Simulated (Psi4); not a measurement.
CH₃Se, charge -1, singlet, at a GFN2-xTB geometry (a state made from the parent by changing its charge) (a gas-phase anion, which may not be bound at this level). Base run: PBE/3-21G (Psi4 1.11).

Geometry (Å):
```xyz
5

C     -1.5123     0.0180    -0.0212
Se     0.4313    -0.0051     0.0061
H     -1.8596    -0.6103    -0.8383
H     -1.8494     1.0417    -0.1677
H     -1.8815    -0.3649     0.9275
```
Charge -1, spin multiplicity 1.
All else is at Psi4's defaults (density fitting, Cartesian functions).

The base run was repeated with changes; each row names its change, and settings that it needs were set with it.

```csv
change,E (Eh),core-seconds (rough)
base,-2429.45382,5
functional = tpssh,-2429.79754,8
functional = wb97m-v,-2429.71381,40
functional = bhhlyp,-2429.84810,5
functional = x3lyp,-2429.78799,5
functional = b3lyp,-2429.91914,5
functional = cam-b3lyp,-2429.97472,6
functional = m06-2x,-2429.94217,5
functional = scan,-2430.05032,7
functional = blyp,-2429.87190,4
functional = bp86,-2430.14761,5
functional = b3lyp5,-2429.74757,5
functional = mn15,-2429.59628,7
```

Totals shift with the method and basis; they matter in differences.

A gas-phase anion may not be bound at this level; its values then depend on the basis.
